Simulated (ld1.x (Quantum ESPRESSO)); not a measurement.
Mn (Z = 25): ultrasoft pseudisation with LDA (PZ), fully relativistic reference atom.

ld1.x (Quantum ESPRESSO) 7.5 input, shortened:

```
&input
   title='Mn', zed=25., rel=2, dft='PZ', iswitch=3,
   config='[Ar] 3d5 4s2 4p0', rel_dist='average'
 /
 &inputp
   pseudotype=3, tm=.true., lloc=-2, rcloc=1.40,
   nlcc=.true., new_core_ps=.true., rcore=0.80,
   which_augfun='PSQ', rmatch_augfun_nc=.true.
 /
6
4S  1  0   2.00   0.00  1.65  2.00  0.0
4S  1  0   0.00   3.95  1.65  2.00  0.0
3P  2  1   6.00   0.00  1.25  1.45  0.0
4P  3  1   0.00   0.00  1.25  1.45  0.0
3D  3  2   5.00   0.00  1.40  1.85  0.0
3D  3  2   0.00   0.75  1.40  1.85  0.0
 &test
   configts(1)='3p6 3d5 4s2 4p0'
 /
```

Open shells are filled in proportion to 2j + 1 (rel_dist='average').

Problem. Does this generation succeed?

Solution. No. ld1.x (Quantum ESPRESSO) 7.5 stopped with "run_pseudo: Errors in PS-KS equation": the pseudo-atom solver did not find the valence states with the expected number of nodes, which is the usual sign of a ghost state. Before that it printed "Warning: n=1, l=0 expected 0 nodes, found 1".

Run time: the run behind this lasted 1 s of wall time on one thread (processor not recorded).
